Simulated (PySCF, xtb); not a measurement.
Ranking isomers of C2HBF−

3 gas-phase structures of C2HBF−, found in a search over its isomers (lower ones may exist). Each was relaxed with GFN2-xTB; where two conformers were screened, the lower at r2SCAN-D4/def2-SVPD is listed:

A. `[C-]#CBF`, a singlet
B. `[CH-]=C=BF`, a singlet
C. a singlet given by its coordinates

C (Å):

```xyz
5

C    -0.1664    1.2436   -0.0377
C     0.2354    0.3486   -1.0686
B     0.8743    0.1221    0.2082
F     1.8228   -0.7316    0.8392
H    -0.0033    0.1935   -2.1273
```

Close contacts (Å): C1–C2 1.42, C1–B3 1.55, C2–B3 1.45, B3–F4 1.42, C2–H5 1.10.

Make a reasoned guess at their ranking by r2SCAN-D4/def2-SVPD single-point energy.

Calculated order at r2SCAN-D4/def2-SVPD: A (0.0), C (92.2), B (184.3) kJ/mol.

Energies above the lowest of each column, in kJ/mol:

```csv
structure,GFN2-xTB,HF/STO-3G,r2SCAN-D4/def2-SVPD
A,0.0,0.0,0.0
C,145.9,106.3,92.2
B,168.6,335.8,184.3
```

Every level run on A puts it lowest or level with the lowest. Frequencies (PBE-D3(BJ)/def2-SVPD) were run for C alone.

Programs: PySCF 2.14.0, xtb 6.7.1.

Wall times with 5 atoms in the input: PySCF (10 runs), 1.6 s to 5.9 min each. They ran on 2 threads of Intel Xeon at 2.5 GHz (Skylake/Cascade Lake). The times give a sense of scale. The hosts were shared, so the times are rough.
